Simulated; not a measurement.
Results of a calculation; reference values are marked as such.
The polonium ion Po82+, 2 electrons, occupied as [He]. Code: a radial shooting solver on a logarithmic mesh with Libxc functionals. Model: Dirac Kohn-Sham, exchange-only PBE, spin-unpolarised, spherical densities, finite nucleus; Fermi nuclear charge, rms radius 5.5628 fm.

Radial electron density D(r) = 4 pi r^2 rho(r):

r (bohr),D(r) (e/bohr)
0.0007903,8.413
0.0008699,9.673
0.0009499,10.98
0.001046,12.59
0.001151,14.40
0.001257,16.27
0.001384,18.55
0.001523,21.10
0.001663,23.70
0.001831,26.83
0.002015,30.28
0.0022,33.75
0.002422,37.85
0.002666,42.30
0.002911,46.67
0.003205,51.72
0.003528,57.03
0.003852,62.08
0.00424,67.71
0.004668,73.37
0.005097,78.48
0.00561,83.82
0.006176,88.75
0.006744,92.75
0.007423,96.35
0.008171,98.96
0.008923,100.3
0.009822,100.4
0.01081,99.07
0.01181,96.42
0.013,91.99
0.01431,86.03
0.01562,79.36
0.0172,71.02
0.01893,61.90
0.02067,53.20
0.02275,43.74
0.02504,34.73
0.02735,27.18
0.0301,19.98
0.03314,14.03
0.03618,9.701
0.03983,6.150
0.04384,3.668
0.04788,2.153
0.0527,1.122
0.05801,0.5391
0.06335,0.2547
0.06973,0.1024
0.07676,0.03699
0.08382,0.01312
0.09226,0.003741
0.1016,0.0009263
0.1109,0.0002248

D(r) has 1 maximum, at r = 0.00944 bohr.

Run time: the run behind this took 0.02 s of wall time on one thread (processor not recorded).
